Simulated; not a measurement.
At I, 85 electrons, occupied as [Hg] 6p4.5 6d0.5 (fractional occupations, a model configuration). Calculated with a radial shooting solver on a logarithmic mesh with Libxc functionals: Dirac Kohn-Sham, LDA (Slater exchange, Perdew-Zunger correlation), spin-unpolarised, spherical densities, finite nucleus; open shells fill j = l - 1/2 first; Fermi nuclear charge, rms radius 5.5391 fm.

X-ray form factor f0, the Fourier transform of the density (f0(0) = 85):

| sin(theta)/lambda (1/angstrom) | f0 (electrons) |
|---|---|
| 0.05 | 83.319 |
| 0.1 | 80.077 |
| 0.15 | 75.921 |
| 0.2 | 71.618 |
| 0.25 | 67.528 |
| 0.3 | 63.734 |
| 0.4 | 56.938 |
| 0.5 | 51.048 |
| 0.6 | 45.988 |
| 0.8 | 37.968 |
| 1 | 31.848 |
| 1.25 | 25.820 |
| 1.5 | 21.278 |
| 2 | 15.943 |

Cost: the run behind this needed 5.4 s on one thread (processor not recorded).
